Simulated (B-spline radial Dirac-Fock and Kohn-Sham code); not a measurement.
Calculated with a radial B-spline solver, using Dirac-Fock densities.

Q: This computed X-ray form factor belongs to an atom or ion in its tabulated ground configuration. Which?

```csv
sin θ/λ (Å⁻¹),f₀
0.05,18.996
0.25,18.903
0.5,18.617
0.7,18.261
0.9,17.803
1,17.539
1.6,15.598
3,10.557
3.5,9.136
```

A: Am⁷⁶⁺, with 19 electrons in [Ar] 3d1. f₀ tends to the number of electrons as s goes to zero, which the first rows give only roughly, and the rate of fall reflects the nuclear charge, 95.
